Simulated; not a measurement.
All-electron atom: the potassium ion K3+ in [Ne] 3s1.5 3p4 4p0.5 (fractional occupations, a model configuration).

Calculated with a radial shooting solver on a logarithmic mesh with Libxc functionals: Dirac Kohn-Sham, PW91, spin-unpolarised, spherical densities, finite nucleus; open shells fill j = l - 1/2 first; Fermi nuclear charge, rms radius 3.4349 fm.

Energy parts (Ry):
part                       energy
total                 -1196.46669
kinetic                1204.95554
electron-nucleus      -2796.57474
Hartree                 459.42656
exchange-correlation    -64.27406

Orbitals (lengths in bohr, moments of r in powers of bohr):
1s1/2: occ. 2; eigenvalue (Ry) -262.6265; <1/r> 18.72; small-component weight 4.60e-03
2s1/2: occ. 2; eigenvalue (Ry) -29.53536; <1/r> 3.812; small-component weight 7.58e-04
2p1/2: occ. 2; eigenvalue (Ry) -24.31738; <1/r> 3.735; small-component weight 7.37e-04
2p3/2: occ. 4; eigenvalue (Ry) -24.10349; <1/r> 3.699; small-component weight 7.31e-04
3s1/2: occ. 1.5; eigenvalue (Ry) -5.62950; <1/r> 1.178; small-component weight 1.58e-04
3p1/2: occ. 2; eigenvalue (Ry) -4.33794; <1/r> 1.077; small-component weight 1.37e-04
3p3/2: occ. 2; eigenvalue (Ry) -4.31262; <1/r> 1.071; small-component weight 1.36e-04
3d3/2: occ. 0; eigenvalue (Ry) -2.42620; <1/r> 0.8423; small-component weight 8.70e-05
3d5/2: occ. 0; eigenvalue (Ry) -2.42419; <1/r> 0.8413; small-component weight 8.69e-05
4s1/2: occ. 0; eigenvalue (Ry) -1.81178; <1/r> 0.4623; small-component weight 4.12e-05
4p1/2: occ. 0.5; eigenvalue (Ry) -1.48087; <1/r> 0.4118; small-component weight 3.46e-05
4p3/2: occ. 0; eigenvalue (Ry) -1.47611; <1/r> 0.4102; small-component weight 3.45e-05

The highest occupied level is 4p1/2 at -20.148 eV. The configuration is held as typed, so some empty levels lie below it. The electron density at the nucleus is 5187 e/bohr^3. Summed over all electrons, <r^2> = 17.24 bohr^2, which gives a Langevin (diamagnetic) susceptibility term of -13.7 x 10^-6 cm^3/mol. The density falls to 0.001 e/bohr^3 at r = 3.69 bohr.

Time and hardware: the run behind this needed 0.12 s (wall time) on one thread (processor not recorded).
